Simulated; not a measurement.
Ligand exchange: C3H9B + C2H7GaO3 → C3H9BO + C2H7GaO2

Species: C3H9B `CBCC`, singlet; C2H7GaO3 `C[O][Ga]([OH])[O]C`, singlet; C3H9BO `CCB(C)O`, singlet; C2H7GaO2 `C[O][GaH][O]C`, singlet. The partners trade H for OH: B–H and Ga–OH bonds give way to B–OH and Ga–H.

Shapes, held fixed at every level: PBE0-D4/def2-TZVP. Flexible molecules stand in one conformer, not always the lowest. Programs: an electronic-structure code. Electronic energies: no zero-point or thermal term.

```json
{"level": "PBE-D4/def2-TZVPP", "kind": "GGA", "ΔE (kJ/mol)": "-104.8", "less CCSD(T)/def2-TZVPP": "-9.8"}
{"level": "r2SCAN-D4/def2-TZVPP", "kind": "meta-GGA", "ΔE (kJ/mol)": "-101.9", "less CCSD(T)/def2-TZVPP": "-6.9"}
{"level": "PBE0-D4/def2-TZVPP", "kind": "global hybrid", "ΔE (kJ/mol)": "-103.0", "less CCSD(T)/def2-TZVPP": "-8.0"}
{"level": "wB97X-V/def2-TZVPP", "kind": "range-separated hybrid", "ΔE (kJ/mol)": "-97.7", "less CCSD(T)/def2-TZVPP": "-2.7"}
{"level": "B2PLYP/def2-TZVPP", "kind": "double hybrid", "ΔE (kJ/mol)": "-96.4", "less CCSD(T)/def2-TZVPP": "-1.4"}
{"level": "MP2/def2-TZVPP", "kind": "perturbation theory", "ΔE (kJ/mol)": "-91.5", "less CCSD(T)/def2-TZVPP": "+3.5"}
{"level": "CCSD/def2-TZVPP", "kind": "coupled cluster or CI", "ΔE (kJ/mol)": "-93.7", "less CCSD(T)/def2-TZVPP": "+1.3"}
{"level": "CCSD(T)/def2-TZVPP", "kind": "coupled cluster or CI", "ΔE (kJ/mol)": "-95.0", "less CCSD(T)/def2-TZVPP": "0.0"}
```

The highest level, CCSD(T)/def2-TZVPP, gives ΔE = -95.0 kJ/mol; the levels span -104.8 to -91.5. The column of differences is taken from that level and isn't an error. No measured value is set beside it here. Relativity is left out for Ga. Outer-core shells of Ga are correlated, in sets that cover them unevenly.

Cost: 27 timed runs behind this (inputs of 12 to 14 atoms) took 2.7 s to 5.8 min of wall time each (median 6 s), on 2 to 4 threads of AMD EPYC 7R13 or Arm Neoverse V2 (where recorded), plus one NVIDIA H100 GPU for 6 of the runs. Some hosts and some GPUs were shared with other jobs. The program was a development build.
